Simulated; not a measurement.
A set of 12 reactions (substitution), with CCSD(T)/CBS values in kJ/mol:

| reaction | ΔE |
| --- | --- |
| `C=CCN(CC)CC` + NH₃ → `C=CCN` + `CCNCC` | 26.6 |
| `C=CC(C)S` + `N[SiH3]` → `CC(S)N[SiH3]` + `C=C` | 33.9 |
| `CBC(C)F` + `[OH][Ti]([F])([F])[SeH]` → `C[Se][Ti]([OH])([F])[F]` + `CBCF` | 16.6 |
| `N[SiH2]C[SeH]` + `[SiH3]S` → `N[SiH2]CS[SiH3]` + H₂Se | 12.2 |
| `CCCCC(O)CC` + `[NH2][AlH2]` → `CC[NH][AlH2]` + `CCC(O)CC` | 34.3 |
| `CC(C)Br` + `CNB(F)S` → `CN(C)B(F)S` + `CCBr` | 33.9 |
| `OB(O)[Te]C(F)(F)F` + HBr → `FC(F)(F)Br` + `OB(O)[TeH]` | 33.5 |
| `ClCCCCCl` + HCl → `ClCCCCl` + `CCl` | 31.5 |
| `C#[C][Ge]([F])([F])[F]` + `[OH][GeH2][SiH3]` → `C#C[O][GeH2][SiH3]` + `[F][GeH]([F])[F]` | 89.2 |
| `ClCI` + H–F → `FCCl` + HI | 34.3 |
| `CBCBr` + H–F → `FCBr` + `BC` | 118.4 |
| `O=CC(O)F` + `C[SeH]` → `C[Se]C(O)F` + `C=O` | 38.8 |

Calculated with an electronic-structure code (gas phase, PBE0-D4/def2-TZVP geometries, no zero-point term in ΔE). CCSD(T)/CBS adds triple-zeta CCSD(T) − MP2 to the extrapolated MP2 energy (def2 sets, frozen cores). This one scheme is used for every species. Functionals use def2-TZVPP. B3LYP here is the variant with VWN-RPA as its local correlation; programs differ in this. Elements past krypton have def2 core potentials. For Br, Ge, I, Se, Te, Ti outer-core shells are correlated without core-valence functions, which leaves a few kJ/mol of doubt a bond. Scalar relativity is left out up to krypton. One conformer a species, not always the lowest. Close contacts that the SMILES don't draw, and that count in the energies: Br···B 2.47 Å in `CBCBr`.

Problem. Give the mean, mean absolute and largest difference (level minus CCSD(T)/CBS, kJ/mol) for: PBE-D4, r2SCAN-D4, ωB97X-V, ωB97M-V, PBE, r2SCAN, PBE0, B3LYP, HF/def2-TZVPP, MP2/def2-TZVPP, CCSD/def2-TZVPP, CCSD(T)/def2-TZVPP, MP2/def2-QZVPP, HF/CBS(def2). (Best estimate.)

Solution. Computed: 
```json
{"level": "PBE-D4", "mean": "-7.3", "mean absolute": "7.4", "largest": "-28.4"}
{"level": "r2SCAN-D4", "mean": "-5.8", "mean absolute": "6.9", "largest": "-20.4"}
{"level": "ωB97X-V", "mean": "-6.3", "mean absolute": "7.9", "largest": "-23.2"}
{"level": "ωB97M-V", "mean": "-4.5", "mean absolute": "5.8", "largest": "-19.4"}
{"level": "PBE", "mean": "-9.0", "mean absolute": "9.7", "largest": "-25.8"}
{"level": "r2SCAN", "mean": "-6.3", "mean absolute": "7.7", "largest": "-21.3"}
{"level": "PBE0", "mean": "-7.0", "mean absolute": "8.6", "largest": "-20.5"}
{"level": "B3LYP", "mean": "-10.2", "mean absolute": "11.2", "largest": "-29.9"}
{"level": "HF/def2-TZVPP", "mean": "-10.5", "mean absolute": "14.0", "largest": "-41.2"}
{"level": "MP2/def2-TZVPP", "mean": "1.7", "mean absolute": "3.3", "largest": "6.9"}
{"level": "CCSD/def2-TZVPP", "mean": "-2.0", "mean absolute": "4.3", "largest": "-15.1"}
{"level": "CCSD(T)/def2-TZVPP", "mean": "-1.3", "mean absolute": "2.9", "largest": "-11.2"}
{"level": "MP2/def2-QZVPP", "mean": "2.4", "mean absolute": "3.9", "largest": "10.3"}
{"level": "HF/CBS(def2)", "mean": "-10.7", "mean absolute": "14.0", "largest": "-41.5"}
```

The largest T1 diagnostic in the set is 0.023, for `[OH][Ti]([F])([F])[SeH]` (customary mark 0.02).

CCSD(T)/CBS is a level of theory with its own doubt, and the functionals carry their triple-zeta basis error, so these figures describe this set and don't rank the functionals.

Wall times of runs on species here (2 to 24 atoms): PBE0-D4/def2-TZVPP single point (47 runs), 0.15 to 6.5 s each on 2 to 4 threads, plus one NVIDIA H100 GPU for 8 of the runs; r2SCAN-D4/def2-TZVPP single point (47 runs), 0.5 to 8.6 s each on 2 to 4 threads, plus one NVIDIA H100 GPU for 8 of the runs; wB97X-V/def2-TZVPP single point (47 runs), 0.4 to 14 s each on 2 to 4 threads, plus one NVIDIA H100 GPU for 8 of the runs; CCSD(T)/def2-QZVPP single point (14 runs), 0.75 to 77 s each on 2 to 4 threads, plus one NVIDIA H100 GPU for 3 of the runs; MP2/def2-QZVPP single point (33 runs), 3.4 to 47 s each on 2 to 4 threads, plus one NVIDIA H100 GPU for 9 of the runs; PBE0-D4/def2-TZVP vibrational analysis (32 runs), 1.2 s to 4 min each on 2 to 4 threads, plus one NVIDIA H100 GPU for one of the runs. They ran on various AMD EPYC, Arm Neoverse and Intel Xeon processors (where recorded). Some hosts and some GPUs were shared, so the times are rough. The program was a development build.
